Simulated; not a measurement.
Reactions of C₈H₁₆, SMILES `C=CCCCCCC`.

Calculated with an electronic-structure code (gas phase, PBE0-D4/def2-TZVP geometries, no zero-point term in ΔE). CCSD(T)/CBS is the MP2 limit (def2-TZVPP, def2-QZVPP) plus CCSD(T) − MP2 in def2-TZVPP, frozen cores. This one scheme is used for every species. Double bonds are as drawn, so ΔE can hold a change between cis and trans. For Mg outer-core shells are correlated without core-valence functions, which leaves a few kJ/mol of doubt a bond. One conformer a species, not always the lowest.

Q: Order these by ΔE at CCSD(T)/CBS, lowest first. (An estimate is asked.)
A. `C=CCCCCCC` + `CCCCN` → `CCCCNCCCC` + `C=CCC`
B. `C=CCCCCCC` + `C/C=C\C` → `C/C=C(\C)CC` + `C=CCCCC`
C. `C=CCCCCCC` + `O=CO` → `C=CCC(=O)O` + `CCCCC`
D. `C=CCCCCCC` + `[NH2][Mg][OH]` → `C[O][Mg][NH2]` + `C=CCCCCC`

A: C (-0.27 eV), B (-0.12 eV), A (+0.21 eV), D (+0.61 eV).

Largest T1 diagnostic: 0.016, for `O=CO`.

Wall time of a run on species here: CCSD(T)/def2-QZVPP single point, 8 min. It ran on 2 threads of AMD EPYC. Shared host; development build.
